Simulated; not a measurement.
C2H8MoO5, SMILES `C[O][Mo](=[O])([OH])([OH])[O]C`. The species carries charge 0 and has multiplicity 1. Correlated methods include outer-core shells of Mo, which these sets cover unevenly. Mo takes the def2 core potential.

Z-matrix (Å, degrees):
```
Mo
O 1 1.902
O 1 1.858 2 91.7
C 1 2.952 2 88.5 3 -21.3
O 1 1.896 2 143.6 3 -90.7
C 1 2.889 2 24.8 3 57.4
O 1 1.665 2 104.9 3 104.8
O 1 1.928 2 80.7 3 -147.0
H 4 1.096 1 95.2 2 -26.2
H 4 1.092 1 138.1 2 100.4
H 4 1.096 1 93.0 2 -135.5
H 5 0.962 1 116.0 2 -54.4
H 6 1.093 1 142.8 2 0.2
H 6 1.096 1 91.8 2 -125.6
H 6 1.096 1 91.9 2 126.2
H 8 0.962 1 112.0 2 -18.3
```

Task: Give the diagnostics of a CCSD(T)/def2-TZVPP run (frozen core, the Gaussian-basis code of the program). (Estimate.)

Result: the program gave: T1 = 0.0239, largest single amplitude 0.062, largest double 0.028, (T) share of the correlation energy 5.1 %, 15 CCSD cycles. The RHF solution is stable towards an unrestricted one. T1 lies over the customary mark of 0.02 for closed shells; compounds of d metals often pass it without a breakdown.
